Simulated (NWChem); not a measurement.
Molecule: CH8BP; SMILES of its parts BC.P

```xyz
11

B      0.7481    -0.6553     0.0000
H      1.4357    -0.5616    -1.0127
H      1.4357    -0.5616     1.0127
C     -0.3679    -1.8199     0.0000
H      0.1518    -2.7929     0.0000
H     -1.0187    -1.8163    -0.8908
H     -1.0187    -1.8163     0.8908
P     -0.0946     1.1060     0.0000
H     -0.9415     1.4688     1.0795
H     -0.9415     1.4688    -1.0795
H      0.7826     2.2173     0.0000
```
Atoms are numbered in this order, from 1.

Computed with NWChem. Coordinates come from a PBE0/def2-SVP optimisation. Ions are spin-unrestricted doublets at the neutral geometry; other ion states weren't tried. Functional: LC-ωPBE (HJS hole) with def2-SVP; rows give the range parameter ω in 1/bohr.

For range parameter (1/bohr) 0.60:

```yaml
vertical ionisation energy, ΔSCF (eV): 10.71
"−ε(HOMO) (eV)": 11.41
```

Problem. What are these values for range parameter (1/bohr) 0.10?

Solution. The vertical ionisation energy, ΔSCF (eV) is 9.92 and the −ε(HOMO) (eV) is 8.05.
